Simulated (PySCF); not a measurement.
Mo(PH3)(CO)5, C5H3MoO5P (singlet state).
Cartesian coordinates in Å at the PBE0-D3(BJ)/def2-SVP level; atoms count from 1:
```
atom  x, y, z in Å
Mo1    0.0034   -0.0014   -0.4601
P2    -0.0107   -0.0033    2.0344
H3     1.1467   -0.4086    2.7521
H4    -0.9460   -0.8156    2.7302
H5    -0.2528    1.2008    2.7489
C6     0.0100   -0.0091   -2.4638
O7     0.0135   -0.0146   -3.6103
C8     2.0467   -0.0076   -0.4543
O9     3.1909   -0.0128   -0.4554
C10   -2.0397    0.0013   -0.4626
O11   -3.1841    0.0013   -0.4713
C12    0.0071    2.0416   -0.4657
O13    0.0086    3.1859   -0.4697
C14   -0.0077   -2.0449   -0.4515
O15   -0.0187   -3.1892   -0.4569
```

Computed with PBE0-D3(BJ)/def2-SVP geometry optimisation, gas phase, def2 core potentials past Kr in PySCF 2.14.0.

Task: Which atoms are bound to Mo1, and at what distances?

Result: 6 atoms: C6 2.004 Å, C12 2.043 Å, C10 2.043 Å, C8 2.043 Å, C14 2.044 Å, P2 2.495 Å. The nearest atom not counted as bound is O7, at 3.15 Å.

Task: List the angles at Mo1.

Result: 
```tsv
angle	degrees	distance of the outer atoms (Å)
C8–Mo1–C10	179.9	4.09
C12–Mo1–C14	179.8	4.09
P2–Mo1–C6	179.7	4.50
P2–Mo1–C12	90.2	3.23
P2–Mo1–C8	90.2	3.23
C8–Mo1–C14	90.1	2.89
C6–Mo1–C10	90.1	2.86
C8–Mo1–C12	90.1	2.89
C6–Mo1–C12	90.1	2.86
C10–Mo1–C12	90.0	2.89
C6–Mo1–C14	90.0	2.86
C6–Mo1–C8	90.0	2.86
C10–Mo1–C14	89.8	2.88
P2–Mo1–C10	89.7	3.22
P2–Mo1–C14	89.7	3.22
```

Task: What is the shape at Mo1?

Result: Octahedral: the three widest angles are 179.9°, 179.8° and 179.7°, the others run from 89.7° to 90.2°. The Mo–C distances aren't all alike: 2.004 to 2.044 Å.

Task: What are the other bond lengths?

Result: C6–O7 1.147 Å; C8–O9 and 3 like bonds 1.144 Å. (A selection.)

Task: Give some angles away from the centre.

Result: Mo1–C6–O7 179.9°, Mo1–C8–O9 179.8°.

Point group: near Cs, missed by 0.15 Å at most; the miss may be what the optimiser left on a soft mode. Charge 0, singlet. Stationary, but not proved a minimum.

Timing: the PBE0-D3(BJ)/def2-SVP geometry optimisation behind this (15 atoms in its input) took 4.5 min on one thread of Arm Neoverse V1, with a peak memory of 1 GiB. The host was shared with other jobs, which can slow a run.
